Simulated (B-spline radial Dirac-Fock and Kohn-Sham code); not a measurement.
## The L2-M23M23 Auger spectrum of No²⁺

System: No²⁺, [Rn] 5f14.

Level of theory: Dirac-Fock energy differences between relaxed states, corrected for Breit and QED terms; a radial B-spline solver. The two-hole levels come from diagonalising the Coulomb interaction among the jj configurations; intensities are independent-particle Coulomb rates. Kinetic energies are from the vacuum level. The model has no electron correlation.

```
kinetic energy (eV)  J  leading jj holes (weight)  leading LS term (weight)
            13634.7  0                M2M2 (1.00)                ³P0 (0.66)
            15180.1  2                M2M3 (1.00)                ¹D2 (0.67)
            15193.7  1                M2M3 (1.00)                ³P1 (1.00)
            16694.8  0                M3M3 (1.00)                ¹S0 (0.66)
            16722.8  2                M3M3 (1.00)                ³P2 (0.67)
```

The intensity is shared as follows: 15180.1 eV 46.5 %, 13634.7 eV 31.0 %, 15193.7 eV 21.6 %, 16694.8 eV 0.5 %, 16722.8 eV 0.4 %.

The strongest line, by its leading LS label ¹D2, lies at 15180.1 eV. The mean weight of the leading component is 1.00 in jj and 0.73 in LS coupling, so jj labels describe these levels better.

Values without a named source are computed, but for edge energies of neutral atoms, which are taken from tables.
